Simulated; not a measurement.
Calculated with an electronic-structure code (gas phase, PBE0-D4/def2-TZVP geometries, no zero-point term in ΔE). CCSD(T)/CBS is the MP2 limit (def2-TZVPP, def2-QZVPP) plus CCSD(T) − MP2 in def2-TZVPP, frozen cores. DFT in def2-TZVPP. B3LYP here is the variant with VWN-RPA as its local correlation; programs differ in this. HSE06 is defined as in plane-wave codes. For Br outer-core shells are correlated without core-valence functions, which leaves a few kJ/mol of doubt a bond. Scalar relativity is left out up to krypton. One conformer a species, not always the lowest.

`[F][Al]([Br])[Br]` + `COc1cccc(C(=O)O)c1` → `C[O][Al]([F])[Br]` + `O=C(O)c1cccc(Br)c1`  (formal exchange of groups at the Al–Br bond)

`[F][Al]([Br])[Br]`:

```xyz
4

F    -1.566   -0.410    0.701
Al   -0.115   -0.030    0.052
Br   -0.053    0.982   -1.926
Br    1.734   -0.542    1.173
```

`COc1cccc(C(=O)O)c1`:

```xyz
19

C    -2.889   -0.131    0.696
O    -1.978    0.882    1.048
C    -0.700    0.752    0.630
C     0.171    1.777    0.999
C     1.498    1.732    0.618
C     1.980    0.672   -0.135
C     1.112   -0.346   -0.501
C     1.656   -1.464   -1.304
O     2.799   -1.559   -1.668
O     0.734   -2.399   -1.604
C    -0.230   -0.314   -0.123
H    -2.590   -1.101    1.108
H    -2.991   -0.219   -0.391
H    -3.847    0.160    1.123
H    -0.219    2.599    1.587
H     2.164    2.535    0.911
H     3.015    0.617   -0.445
H     1.196   -3.070   -2.124
H    -0.880   -1.123   -0.424
```

`C[O][Al]([F])[Br]`:

```xyz
8

C     0.623    0.763   -0.867
O     0.564    0.117    0.376
Al   -0.520   -0.859    1.174
F    -0.150   -1.399    2.673
Br   -2.468   -1.454    0.258
H    -0.269    0.578   -1.475
H     1.498    0.413   -1.422
H     0.722    1.842   -0.717
```

`O=C(O)c1cccc(Br)c1`:

Cartesian coordinates in Å:
```
O -0.581 -2.747 -0.943
C 0.077 -2.101 -0.171
O 0.949 -2.666 0.681
C 0.025 -0.625 -0.049
C 0.810 0.072 0.864
C 0.717 1.452 0.932
C -0.151 2.140 0.098
C -0.927 1.431 -0.807
Br -2.109 2.364 -1.942
C -0.849 0.055 -0.890
H 0.905 -3.619 0.520
H 1.486 -0.469 1.513
H 1.325 2.002 1.639
H -0.226 3.219 0.148
H -1.451 -0.507 -1.593
```

(1) Is it downhill or uphill in electronic energy at CCSD(T)/CBS, and by how much? (An estimate is asked.)

(2) What do these levels give: BLYP-D4, r2SCAN0-D4, B2PLYP, PBE, BLYP, B3LYP, r2SCANh, HSE06, CAM-B3LYP, HF/def2-TZVPP, SCS-MP2/def2-TZVPP, HF/def2-QZVPP? (Best estimate.)

Largest T1 diagnostic among the species: 0.013.

## Answers

(1) The calculation gave: Uphill: ΔE = +28.6 kJ/mol.

(2) The program gave: BLYP-D4 24.4, r2SCAN0-D4 39.4, B2PLYP 25.3, PBE 36.8, BLYP 24.8, B3LYP 28.8, r2SCANh 38.2, HSE06 39.9, CAM-B3LYP 30.6, HF/def2-TZVPP 35.7, SCS-MP2/def2-TZVPP 17.8, HF/def2-QZVPP 34.7 kJ/mol.

From BLYP to BHLYP (50 % exact exchange), in def2-TZVPP and without D4, ΔE moves by +8.0 kJ/mol. Leaving LDA and LC-ωPBE aside and taking each functional with its dispersion term where it has one, the values, not all of them listed here, spread over 15.4 kJ/mol, from BLYP-D4 to HSE06-D4. LDA lies +10.6 kJ/mol from PBE without D4.

Wall-clock times of runs on species here (4 to 19 atoms): BLYP-D4/def2-TZVPP single point (4 runs), 1.7 to 7.5 s each on 4 to 5 threads, plus one NVIDIA H100 GPU for 2 of the runs; PBE0-D4/def2-TZVPP single point (4 runs), 2.2 to 6.5 s each on 4 to 5 threads, plus one NVIDIA H100 GPU for 2 of the runs; HSE06-D4/def2-TZVPP single point, 3.5 s on 4 threads; MP2/def2-QZVPP single point (4 runs), 6 to 20 s each on 4 to 5 threads, plus one NVIDIA H100 GPU for 2 of the runs; PBE0-D4/def2-TZVP relaxation (4 runs), 13 to 34 s each on 4 to 5 threads, plus one NVIDIA H100 GPU for 2 of the runs; PBE0-D4/def2-TZVP vibrational analysis (3 runs), 49 s to 5.2 min each on 4 to 5 threads, plus one NVIDIA H100 GPU for one of the runs. They ran on AMD EPYC 7R13 or Intel Xeon Platinum 8259CL (where recorded). Some hosts and some GPUs were shared, and the program was a development build.
